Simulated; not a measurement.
The numbers below are computed, except where a source is named.
Q: The table gives one normalised radial function P(r) = r R(r) of Po in [Hg] 6p4 (r in bohr). Level of theory: scalar-relativistic Kohn-Sham, PBEsol, spin-polarised, spherical densities, finite nucleus; open shells are filled with parallel spins first (spin-orbit coupling, left out, can overturn this in heavy ions); Fermi nuclear charge, rms radius 5.5628 fm (a radial shooting solver on a logarithmic mesh with Libxc functionals).

r,P
0.001743,0.0566
0.002381,0.0677
0.003227,0.0784
0.004409,0.0877
0.005975,0.0921
0.008162,0.0875
0.01106,0.0688
0.01499,0.0316
0.02048,-0.0261
0.02776,-0.0908
0.03792,-0.1372
0.05139,-0.1220
0.06965,-0.0204
0.09516,0.1327
0.129,0.1979
0.1762,0.0506
0.2388,-0.2079
0.3236,-0.2555
0.4421,0.0735
0.5992,0.4058
0.8186,0.2624
1.109,-0.2955
1.516,-0.7581
2.054,-0.7764
2.784,-0.4977
3.803,-0.2035
5.154,-0.0529
7.041,-0.0073
9.543,-0.0005

Which n and l does it have? It may be an empty orbital.

A: n = 6, l = 0: the number of nodes gives n - l - 1 = 5, the rise at small r (about r^(l+1), flatter next to the nucleus through relativity) gives l, and the extent must fit the shell. The curve is that of 6s down; the table hardly tells the two spins apart. 6s down: eigenvalue -16.335 eV, 5 radial nodes at r = 0.0180, 0.0727, 0.187, 0.419, 0.956 bohr, <r> = 2.05 bohr, 90 % of the charge inside 2.98 bohr.

The run behind this needed 6 s of wall time on one thread (processor not recorded).
